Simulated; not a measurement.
Relaxation of C2H10Ge2 (intended: SMILES [CH3][GeH2][GeH2][CH3]; torsions set: C1-Ge2-Ge3-C4 = 60 deg, H5-C1-Ge2-Ge3 = 60 deg, Ge2-Ge3-C4-H12 = 0 deg). Method: B3LYP (VWN5)/def2-TZVP, restricted as run.

Input:
```yaml
crystal:
  periodic: [false, false, false]
  atoms:
    - { symbol: C, position_ang: [-0.7601, 0.9514, -1.7998] }
    - { symbol: Ge, position_ang: [-1.4507, 0.0016, -0.251] }
    - { symbol: Ge, position_ang: [0.3394, -1.1964, 0.7885] }
    - { symbol: C, position_ang: [1.7086, 0.0675, 1.3413] }
    - { symbol: H, position_ang: [-0.3301, 0.2228, -2.5174] }
    - { symbol: H, position_ang: [0.0271, 1.6629, -1.4766] }
    - { symbol: H, position_ang: [-1.5858, 1.5082, -2.2885] }
    - { symbol: H, position_ang: [-2.0522, 1.0152, 0.7554] }
    - { symbol: H, position_ang: [-2.544, -0.9982, -0.706] }
    - { symbol: H, position_ang: [-0.1981, -1.9491, 2.032] }
    - { symbol: H, position_ang: [0.9418, -2.2089, -0.2184] }
    - { symbol: H, position_ang: [1.3936, 1.0953, 1.0676] }
    - { symbol: H, position_ang: [2.6637, -0.1759, 0.8325] }
    - { symbol: H, position_ang: [1.8466, 0.0035, 2.4402] }
basis:
  gaussian: { orbitals: def2-TZVP }
hamiltonian:
  xc: b3lyp5
magnetization:
  spin_polarized: false
relax:
  f_tol: 0.004
  max_steps: 150
  escape_saddle: false
```

Output:

```
[...]
these checks for a lower state are left out or cut short: starts, cluster_reference, orbital_swaps, neighbouring_geometries, increment
integrals: 0.18 GiB planned
1578 factors; their error is unknown
mean field: 1.60 GiB planned
mean field -115268.74153978 eV, -4236.0481196278 hartree, gradient 1.6e-5 eV, S^2 0.000000; 0 other end points of the search recorded, 0 dependent functions left out
the calculation of the forces begins
reference -115268.74186413 eV, -4236.0481315472 hartree; 43, 43 occupied and 175, 175 virtual orbitals, 1578 factors
relax step  20: F+E_penalty+E_count = -115268.74153978 eV  Δ(F+E_penalty+E_count) = -3.686e-5 eV  max|allowed force component| = 5.512e-3 eV/Å  Δτ_max = 0.0173 Å  (30 SCF iters, accepted)
these checks for a lower state are left out or cut short: starts, cluster_reference, orbital_swaps, neighbouring_geometries, increment
integrals: 0.18 GiB planned
1578 factors; their error is unknown
mean field: 1.60 GiB planned
mean field -115268.74155305 eV, -4236.0481201154 hartree, gradient 1.2e-5 eV, S^2 0.000000; 0 other end points of the search recorded, 0 dependent functions left out
the calculation of the forces begins
reference -115268.74187737 eV, -4236.0481320339 hartree; 43, 43 occupied and 175, 175 virtual orbitals, 1578 factors
relax step  21: F+E_penalty+E_count = -115268.74155305 eV  Δ(F+E_penalty+E_count) = -1.327e-5 eV  max|allowed force component| = 2.850e-3 eV/Å  Δτ_max = 0.0042 Å  (23 SCF iters, accepted)
these checks for a lower state are left out or cut short: starts, cluster_reference, orbital_swaps, neighbouring_geometries, increment
integrals: 0.18 GiB planned
1578 factors; their error is unknown
mean field: 1.60 GiB planned
mean field evaluation 160: about -115268.7414 eV, gradient 3.2e-1 eV
mean field -115268.74158531 eV, -4236.0481213010 hartree, gradient 1.6e-5 eV, S^2 0.000000; 0 other end points of the search recorded, 0 dependent functions left out
the calculation of the forces begins
reference -115268.74190957 eV, -4236.0481332174 hartree; 43, 43 occupied and 175, 175 virtual orbitals, 1578 factors
relax step  22: F+E_penalty+E_count = -115268.74158531 eV  Δ(F+E_penalty+E_count) = -3.226e-5 eV  max|allowed force component| = 3.730e-3 eV/Å  Δτ_max = 0.0097 Å  (30 SCF iters, accepted)
these checks for a lower state are left out or cut short: starts, cluster_reference, orbital_swaps, neighbouring_geometries, increment
integrals: 0.18 GiB planned
1578 factors; their error is unknown
mean field: 1.60 GiB planned
mean field -115268.74161723 eV, -4236.0481224738 hartree, gradient 1.6e-5 eV, S^2 0.000000; 0 other end points of the search recorded, 0 dependent functions left out
the calculation of the forces begins
reference -115268.74194146 eV, -4236.0481343890 hartree; 43, 43 occupied and 175, 175 virtual orbitals, 1578 factors
relax step  23: F+E_penalty+E_count = -115268.74161723 eV  Δ(F+E_penalty+E_count) = -3.191e-5 eV  max|allowed force component| = 7.329e-3 eV/Å  Δτ_max = 0.0131 Å  (29 SCF iters, accepted)
these checks for a lower state are left out or cut short: starts, cluster_reference, orbital_swaps, neighbouring_geometries, increment
integrals: 0.18 GiB planned
1578 factors; their error is unknown
mean field: 1.60 GiB planned
mean field -115268.74159547 eV, -4236.0481216742 hartree, gradient 1.6e-5 eV, S^2 0.000000; 0 other end points of the search recorded, 0 dependent functions left out
the calculation of the forces begins
reference -115268.74191962 eV, -4236.0481335864 hartree; 43, 43 occupied and 175, 175 virtual orbitals, 1578 factors
relax step  24: F+E_penalty+E_count = -115268.74159547 eV  Δ(F+E_penalty+E_count) = +2.176e-5 eV  max|allowed force component| = 1.216e-2 eV/Å  Δτ_max = 0.0297 Å  (29 SCF iters, rejected (line search))
these checks for a lower state are left out or cut short: starts, cluster_reference, orbital_swaps, neighbouring_geometries, increment
integrals: 0.18 GiB planned
1578 factors; their error is unknown
mean field: 1.60 GiB planned
mean field -115268.74163907 eV, -4236.0481232766 hartree, gradient 1.5e-5 eV, S^2 0.000000; 0 other end points of the search recorded, 0 dependent functions left out
the calculation of the forces begins
reference -115268.74196335 eV, -4236.0481351938 hartree; 43, 43 occupied and 175, 175 virtual orbitals, 1578 factors
relax step  25: F+E_penalty+E_count = -115268.74163907 eV  Δ(F+E_penalty+E_count) = -2.184e-5 eV  max|allowed force component| = 9.634e-3 eV/Å  Δτ_max = 0.0146 Å  (30 SCF iters, accepted)
these checks for a lower state are left out or cut short: starts, cluster_reference, orbital_swaps, neighbouring_geometries, increment
integrals: 0.18 GiB planned
1578 factors; their error is unknown
mean field: 1.60 GiB planned
mean field evaluation 192: about -115268.7417 eV, gradient 1.5e-5 eV
mean field -115268.74165591 eV, -4236.0481238952 hartree, gradient 1.5e-5 eV, S^2 0.000000; 0 other end points of the search recorded, 0 dependent functions left out
the calculation of the forces begins
reference -115268.74198019 eV, -4236.0481358124 hartree; 43, 43 occupied and 175, 175 virtual orbitals, 1578 factors
relax step  26: F+E_penalty+E_count = -115268.74165591 eV  Δ(F+E_penalty+E_count) = -1.683e-5 eV  max|allowed force component| = 6.590e-3 eV/Å  Δτ_max = 0.0164 Å  (30 SCF iters, accepted)
these checks for a lower state are left out or cut short: starts, cluster_reference, orbital_swaps, neighbouring_geometries, increment
integrals: 0.18 GiB planned
1578 factors; their error is unknown
mean field: 1.60 GiB planned
mean field -115268.74163661 eV, -4236.0481231860 hartree, gradient 2.2e-5 eV, S^2 0.000000; 0 other end points of the search recorded, 0 dependent functions left out
the calculation of the forces begins
reference -115268.74196086 eV, -4236.0481351022 hartree; 43, 43 occupied and 175, 175 virtual orbitals, 1578 factors
relax step  27: F+E_penalty+E_count = -115268.74163661 eV  Δ(F+E_penalty+E_count) = +1.930e-5 eV  max|allowed force component| = 1.158e-2 eV/Å  Δτ_max = 0.0048 Å  (22 SCF iters, rejected (line search))
these checks for a lower state are left out or cut short: starts, cluster_reference, orbital_swaps, neighbouring_geometries, increment
integrals: 0.18 GiB planned
1578 factors; their error is unknown
mean field: 1.60 GiB planned
mean field -115268.74167035 eV, -4236.0481244260 hartree, gradient 1.1e-5 eV, S^2 0.000000; 0 other end points of the search recorded, 0 dependent functions left out
the calculation of the forces begins
reference -115268.74199462 eV, -4236.0481363428 hartree; 43, 43 occupied and 175, 175 virtual orbitals, 1578 factors
relax step  28: F+E_penalty+E_count = -115268.74167035 eV  Δ(F+E_penalty+E_count) = -1.444e-5 eV  max|allowed force component| = 5.150e-4 eV/Å  Δτ_max = 0.0018 Å  (22 SCF iters, accepted)
integrals: 0.18 GiB planned
1578 factors; their error is unknown
mean field: 1.60 GiB planned
mean field evaluation 224: about -115268.7417 eV, gradient 1.3e-5 eV
mean field -115268.74167035 eV, -4236.0481244260 hartree, gradient 1.2e-5 eV, S^2 0.000000; 1 other end points of the search recorded, 0 dependent functions left out
the calculation of the forces begins
reference -115268.74199462 eV, -4236.0481363428 hartree; 43, 43 occupied and 175, 175 virtual orbitals, 1578 factors
Total energy: -115268.74199462 eV, -4236.0481363428 hartree
Atom 0 at    -0.786685     0.899892    -1.981348 Å, force    -0.000072     0.000076    -0.000001 eV/Å
Atom 1 at    -1.445942     0.056039    -0.319073 Å, force    -0.000515    -0.000268     0.000384 eV/Å
Atom 2 at     0.319003    -1.148516     0.880668 Å, force    -0.000378    -0.000438    -0.000094 eV/Å
Atom 3 at     1.767277     0.050573     1.492621 Å, force     0.000198    -0.000085     0.000065 eV/Å
Atom 4 at    -0.384119     0.143884    -2.655510 Å, force     0.000094    -0.000008    -0.000063 eV/Å
Atom 5 at    -0.002114     1.622646    -1.757069 Å, force     0.000094    -0.000066    -0.000031 eV/Å
Atom 6 at    -1.603762     1.417659    -2.484238 Å, force     0.000104     0.000025     0.000037 eV/Å
Atom 7 at    -2.038838     1.151377     0.598532 Å, force     0.000045    -0.000100    -0.000109 eV/Å
Atom 8 at    -2.594791    -0.917355    -0.668489 Å, force     0.000040     0.000117    -0.000192 eV/Å
Atom 9 at    -0.285899    -1.874558     2.103954 Å, force     0.000140     0.000294    -0.000163 eV/Å
Atom 10 at     0.922401    -2.233831    -0.041985 Å, force    -0.000005     0.000167     0.000129 eV/Å
Atom 11 at     1.369728     0.812084     2.163562 Å, force     0.000137     0.000091     0.000108 eV/Å
Atom 12 at     2.238495     0.544186     0.642607 Å, force     0.000058     0.000165     0.000014 eV/Å
Atom 13 at     2.525044    -0.524180     2.025569 Å, force     0.000062     0.000030    -0.000084 eV/Å
Dipole moment:     0.144761     0.140265    -0.072140 e Å
```

Vibrations at the relaxed geometry, end of the output:

```
Atom 6 at    -1.603762     1.417659    -2.484238 Å, force     0.000107     0.000018     0.000020 eV/Å
Atom 7 at    -2.038838     1.151377     0.598532 Å, force     0.000058    -0.000112    -0.000100 eV/Å
Atom 8 at    -2.594791    -0.917355    -0.668489 Å, force     0.000046     0.000120    -0.000199 eV/Å
Atom 9 at    -0.285899    -1.874558     2.103954 Å, force     0.000111     0.000288    -0.000149 eV/Å
Atom 10 at     0.922401    -2.233831    -0.041985 Å, force    -0.000024     0.000176     0.000144 eV/Å
Atom 11 at     1.369728     0.812084     2.163562 Å, force     0.000138     0.000092     0.000088 eV/Å
Atom 12 at     2.238495     0.544186     0.642607 Å, force     0.000098     0.000138     0.000034 eV/Å
Atom 13 at     2.525044    -0.524180     2.025569 Å, force     0.000052     0.000038    -0.000070 eV/Å
Dipole moment:     0.144763     0.140266    -0.072142 e Å
Vibrations: 34.77 97.52 121.11 137.60 146.30 252.62 355.18 403.45 559.54 576.86 579.30 597.14 673.57 678.82 816.94 862.09 868.57 870.27 875.38 880.89 1269.64 1272.06 1466.22 1466.46 1468.24 1469.04 2086.86 2088.32 2097.83 2099.32 3042.36 3042.61 3120.87 3121.42 3123.07 3123.22 cm⁻¹, zero-point energy 2.835858 eV
```

Outcome: the intended bonds are there; minimum. Bonds are judged by distance (1.2 times the sum of covalent radii, 1.32 for bridging hydrogen, 1.5 where pieces are held stiffly; atoms across a flat four-ring of two O, N, S or halogen bridges, and doubly bridged s-block atoms, are not joined).
